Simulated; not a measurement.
Coupled-cluster diagnostics for InCl2Me (CH₃Cl₂In).

Geometry of the singlet (r2SCAN-D4/def2-SVP):

Cartesian coordinates in Å:
```
In 0.752 -0.560 -0.339
Cl 0.483 -2.665 -1.355
Cl 3.019 0.060 -0.247
C -0.862 0.640 0.401
H -1.262 1.223 -0.441
H -0.484 1.317 1.178
H -1.645 -0.016 0.802
```

In the def2 sets In takes a core potential; there is no spin–orbit coupling. Correlated methods freeze 15 core orbitals; core or outer-core shells of In are correlated, in sets that lack core-valence functions.

Question: Estimate the CCSD(T) correlation energy, the shares of MP2 and (T), T1 and the reference's ⟨S²⟩ for: charge 0, singlet, own geometry in def2-TZVPP; and the rough time on 4 threads of Arm Neoverse V2 on a shared host.

Answer: 
| state | basis | correlation (eV) | MP2 share (%) | (T) share (%) | T1 | ⟨S²⟩ (pure) | wall time |
| --- | --- | --- | --- | --- | --- | --- | --- |
| charge 0, singlet, own geometry | def2-TZVPP | -24.602 | 92.1 | 3.7 | 0.012 | 0.00 (0.00) | 61 s |
Customary marks for T1 are 0.02 (closed shells), 0.045 (open shells) and about 0.05 (3d metals). T1 stays under 0.02 throughout.
